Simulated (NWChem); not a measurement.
# C₂H₉BS; SMILES of its parts B.CSC

```xyz
13

B     -0.0026     1.7941     0.2876
H     -1.0243     2.2846    -0.1661
H     -0.0025     1.6191     1.4980
H      1.0181     2.2872    -0.1657
C     -1.3831    -0.8110     0.3105
S     -0.0001     0.0142    -0.4925
C      1.3850    -0.8072     0.3107
H     -1.3135    -0.6770     1.3993
H     -1.3982    -1.8754     0.0387
H     -2.2946    -0.3219    -0.0574
H      1.3150    -0.6733     1.3994
H      2.2953    -0.3158    -0.0573
H      1.4030    -1.8716     0.0390
```
Atoms are numbered in this order, from 1.

Computed with NWChem. Pople sets run with spherical d functions. Coordinates come from a PBE0/def2-SVP optimisation. Atomic charges in e: unrestrained fits to the electrostatic potential beside Mulliken populations; buried atoms are poorly determined by the fit.

For level B3LYP/def2-SVP:

* **ESP B1**: 0.09
* **Mulliken C5**: -0.07
* **Mulliken S6**: 0.09
* **Mulliken C7**: -0.07

Problem. What are these values for level Hartree-Fock/6-31G*?

Solution. The ESP B1 is 0.23 and the Mulliken C5 is -0.66. The Mulliken S6 comes out as 0.37 and the Mulliken C7 is -0.66.
